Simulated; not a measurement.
Reactions of `F[CH]([SiH3])[GaH2]`.

Program: an electronic-structure code. Geometries: PBE0-D4/def2-TZVP. ΔE: electronic, gas phase. CBS: MP2 limit from def2 TZ/QZ plus the TZ coupled-cluster correction, frozen cores. This one scheme is used for every species. For Ga outer-core shells are correlated without core-valence functions, which leaves a few kJ/mol of doubt a bond. Scalar relativity is left out up to krypton. One conformer a species, not always the lowest.

Problem. Order these by ΔE at CCSD(T)/CBS, lowest first. (Estimate.)
A. `F[CH]([SiH3])[GaH2]` + `F[SiH3]` → `F[SiH2]C(F)[SiH3]` + `[GaH3]`
B. `F[CH]([SiH3])[GaH2]` + `[SiH3]Cl` → `F[CH]([GaH2])[SiH2]Cl` + SiH₄
C. `F[CH]([SiH3])[GaH2]` → `[CH]F` + `[SiH3][GaH2]`
D. `F[CH]([SiH3])[GaH2]` + H₂ → `[SiH3][CH2][GaH2]` + H–F
E. `F[CH]([SiH3])[GaH2]` + `CCN` → `CC[NH][GaH2]` + `FC[SiH3]`
F. `F[CH]([SiH3])[GaH2]` → `[CH3][Ga]([F])[SiH3]`
G. `F[CH]([SiH3])[GaH2]` + `OCF` → `FCOC(F)[SiH3]` + `[GaH3]`
H. `F[CH]([SiH3])[GaH2]` + H–F → `F[CH](F)[GaH2]` + SiH₄

Solution. F (-253.9 kJ/mol), D (-156.5 kJ/mol), E (-74.3 kJ/mol), B (-6.8 kJ/mol), A (+1.3 kJ/mol), G (+39.8 kJ/mol), H (+61.0 kJ/mol), C (+349.0 kJ/mol).

Largest T1 diagnostic: 0.018, for `[CH]F`.

Wall times of runs on species here (2 to 12 atoms): PBE0-D4/def2-TZVP relaxation (19 runs), 0.15 s to 2.8 min each; PBE0-D4/def2-TZVP vibrational analysis (16 runs), 0.15 s to 5.7 min each. They ran on 2 to 4 threads of various Arm Neoverse and Intel Xeon processors (where recorded). Some hosts were shared with other jobs. The program was a development build.
